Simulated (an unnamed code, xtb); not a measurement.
PBE against PBE0 for SiH2(Me)2 (SMILES C[SiH2]C), multiplicity 1. Each level is taken at its own relaxed geometries (xtb for GFN2-xTB; the unnamed code for the rest; where no basis is named, def2-TZVP; correlated levels with the program's default frozen cores; DFT functionals carry a dispersion term only where D3 is named).

The structure compared is the lowest at PBE0 among those that both levels reach and that pass the checks made (modes over 15 cm⁻¹, clear bonding, no singlet with degenerate open orbitals and, where defined, T1 under 0.022 for singlets or 0.03 for open shells and <S²> within 0.1 of the pure value). Its geometry at PBE0:

```xyz
11

Si     0.0590    -0.5763    -0.4335
C      1.4540     0.6231    -0.0832
C     -1.5074    -0.1008     0.4760
H      0.4718    -1.9503    -0.0261
H     -0.2095    -0.6106    -1.9001
H      1.1863     1.6357    -0.3954
H      2.3612     0.3347    -0.6191
H      1.6877     0.6496     0.9841
H     -2.3127    -0.8079     0.2634
H     -1.8460     0.8944     0.1771
H     -1.3444    -0.0915     1.5566
```
Charge 0, spin multiplicity 1.

```json
[
 {"quantity": "CC[SiH3] (Cs) above C[SiH2]C (C2v) (kcal/mol)", "GFN2-xTB": "-3.3", "PBE": "12.5", "PBE0": "12.6", "MP2": "12.6", "PBE − PBE0": "-0.1"},
 {"quantity": "mean C–H bond (Å)", "GFN2-xTB": "1.086", "PBE": "1.100", "PBE0": "1.093", "MP2": "1.092", "PBE − PBE0": "+0.007"},
 {"quantity": "mean C–Si bond (Å)", "GFN2-xTB": "1.899", "PBE": "1.884", "PBE0": "1.873", "MP2": "1.874", "PBE − PBE0": "+0.011"},
 {"quantity": "mean Si–H bond (Å)", "GFN2-xTB": "1.470", "PBE": "1.500", "PBE0": "1.491", "MP2": "1.483", "PBE − PBE0": "+0.009"},
 {"quantity": "highest mode (cm⁻¹)", "GFN2-xTB": "3045", "PBE": "3055", "PBE0": "3136", "MP2": "3165", "PBE − PBE0": "-81"},
 {"quantity": "harmonic zero-point energy (kcal/mol)", "GFN2-xTB": "55.86", "PBE": "54.90", "PBE0": "56.46", "MP2": "57.23", "PBE − PBE0": "-1.56"}
]
```

Energy differences are electronic, without zero-point terms. The ab initio and DFT runs are restricted. MP2 started from a stationary point reached with PBE0/def2-TZVP. Only some starts were tried; other isomers or loose complexes may lie lower. Modes are matched by rank, not by symmetry. 

PBE0 is itself an approximate functional, so these are differences between two approximations. Differences are taken before rounding.
Bonds are judged by distance (1.2 times the sum of covalent radii, 1.32 for bridging hydrogen, 1.5 where pieces are held stiffly; atoms across a flat four-ring of two O, N, S or halogen bridges, and doubly bridged s-block atoms, are not joined).
